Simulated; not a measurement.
Species: Al3+. Configuration: [Ne].

Calculated with a radial shooting solver on a logarithmic mesh with Libxc functionals: non-relativistic Kohn-Sham, r2SCAN, spin-polarised, spherical densities, point nucleus; meta-GGA in the generalised Kohn-Sham scheme.

Energy parts (Ry):
part                       energy
total                  -480.78733
kinetic                 480.12189
electron-nucleus      -1122.63681
Hartree                 197.38158
exchange-correlation    -35.65399

Orbitals (lengths in bohr, moments of r in powers of bohr):
| orbital | occ. | eigenvalue (Ry) | <r^4> |
|---|---|---|---|
| 1s | 2 | -114.1633 | 0.0009932 |
| 2s | 2 | -10.69937 | 0.3978 |
| 2p | 6 | -7.77147 | 0.4449 |

The highest occupied level is 2p at -105.74 eV. For comparison, the ionisation energy in NIST's Atomic Spectra Database is 119.99 eV (measured). In exact Kohn-Sham theory the highest level is minus the ionisation energy, but local and semilocal functionals leave it too shallow, through self-interaction and a potential that decays too fast; potentials with the right tail come closer.

Cost: the calculation behind this needed 0.1 s on one thread (processor not recorded).
